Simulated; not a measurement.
`[F][SnH][Cl]` radical. Total charge 0; spin multiplicity 2. Sn: def2 effective core potential.

(1) What are the harmonic wavenumbers in cm⁻¹ at PBE0-D4/def2-TZVP (finite differences of forces, unscaled)? (Best estimate.)

(2) Is this a minimum?

(3) Give the ideal-gas thermochemistry at 298.15 K and 1 bar (rigid rotor, harmonic oscillator; point group C1, symmetry number 1).

## Answers

(1) Computed: 140, 367, 477, 496, 610, 1737.

(2) Yes, all 6 modes are real.

(3) Zero-point energy 22.9 kJ/mol; H(298) − E = 37.1 kJ/mol; entropy 312.0 J/(mol·K), of which translation 173.2, rotation 109.1, vibration 23.9, electronic 5.8; G(298) − E = -56.0 kJ/mol.

Wall times of runs on this molecule (4 atoms): PBE0-D4/def2-TZVP relaxation, 20 s; PBE0-D4/def2-TZVP vibrational analysis, 52 s. They ran on 2 threads (processor not recorded). The program was a development build.
